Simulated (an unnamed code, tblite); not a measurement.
Complexes of La with 0 d electrons: vertical triplet (eV) at several levels, gas phase, relaxed structures; the unnamed code, xTB through tblite. Core potentials for La in the def2 sets, no spin–orbit coupling. xTB has no spin-polarisation term. Names give formal oxidation states. A dash marks a value that wasn't run or was left out as unsound. The structures are stationary points that may keep the symmetry of their start. Remarks come from the PBE and PBE0 runs and from stability tests at other levels; not every state was tested. HOMO above LUMO (over both spins in singlets and doublets, within one spin in higher multiplets; at PBE or PBE0), or a gap under 0.15 eV within one spin, warns that the state may not be the lowest or that an electron is smeared out.

| species | state | geometry | GFN1-xTB | PBE-D4/def2-TZVP | r2SCAN-D4/def2-TZVP | PBE0-D4/def2-TZVP | remarks |
| --- | --- | --- | --- | --- | --- | --- | --- |
| LaCp2(fmdMe) (C13H17LaN2) | singlet | r2SCAN-D4/def2-SVP | 1.21 | – | – | 3.68 | gap within one spin near zero at PBE or PBE0 (triplet), HOMO above LUMO (triplet) |
| LaCp2F(THF) (C14H18FLaO) | singlet | PBE-D4/def2-SVP | 1.39 | 3.98 | 4.10 | 4.36 | gap within one spin near zero at PBE or PBE0 (triplet) |
| La(NH2)3 (LaN3H6) | singlet | r2SCAN-D4/def2-SVP | 0.92 | 2.94 | 3.09 | 3.46 | – |
| LaF3 | singlet | PBE0-D4/def2-TZVP | 1.67 | 5.65 | 5.88 | 6.39 | gap within one spin near zero at PBE or PBE0 (triplet) |
| La(NMe2)3 (C6H18LaN3) | singlet | PBE-D4/def2-SVP | 0.61 | 2.24 | 2.32 | 2.72 | – |
| LaCl3 | singlet | PBE-D4/def2-SVP | 2.68 | 4.33 | 4.53 | 4.87 | gap within one spin near zero at PBE or PBE0 (triplet) |
| La(3-CNacac)3 (C18H18LaN3O6) | singlet | PBE-D4/def2-SVP | 2.25 | 3.06 | 3.06 | 3.21 | gap within one spin near zero at PBE or PBE0 (triplet) |
| LaBr3 | singlet | PBE0-D4/def2-SVP | 2.33 | 3.81 | 4.00 | 4.30 | gap within one spin near zero at PBE or PBE0 (triplet) |
| LaMe3 (C3H9La) | singlet | PBE0-D4/def2-SVP | 1.52 | 2.74 | 2.82 | 3.08 | gap within one spin near zero at PBE or PBE0 (triplet) |
| fac-La(sacac)3 (C15H21LaO3S3) | singlet | PBE-D4/def2-SVP | 1.62 | 2.27 | 2.30 | 2.35 | gap within one spin near zero at PBE or PBE0 (triplet) |

Problem. Estimate the column for GFN2-xTB.

Solution. LaCp2(fmdMe) (C13H17LaN2) 1.24; LaCp2F(THF) (C14H18FLaO) 1.41; La(NH2)3 (LaN3H6) 1.08; LaF3 2.95; La(NMe2)3 (C6H18LaN3) 0.54; LaCl3 1.48; La(3-CNacac)3 (C18H18LaN3O6) 2.44; LaBr3 1.15; LaMe3 (C3H9La) 1.04; fac-La(sacac)3 (C15H21LaO3S3) 1.46.

Over the 9 species that have every level, the mean is 1.67 at GFN1-xTB, 1.51 at GFN2-xTB, 3.45 at PBE-D4/def2-TZVP, 3.57 at r2SCAN-D4/def2-TZVP, 3.86 at PBE0-D4/def2-TZVP.

Time and hardware: timed runs on various AMD EPYC and Arm Neoverse processors. Among them: PBE-D4/def2-TZVP single point in the unnamed code (31 runs), 0.95 to 25 s each on 2 to 4 threads, plus one NVIDIA H100 GPU for 16 of the runs; r2SCAN-D4/def2-TZVP single point in the unnamed code (24 runs), 2.4 to 50 s each on 2 to 4 threads, plus one NVIDIA H100 GPU for 9 of the runs; PBE-D4/def2-SVP relaxation in the unnamed code (5 runs), 6.5 s to 2.9 min each on 2 to 4 threads, plus one NVIDIA H100 GPU for 4 of the runs. This isn't a like-for-like benchmark. The hosts and some GPUs were shared, and the unnamed code was a development build.
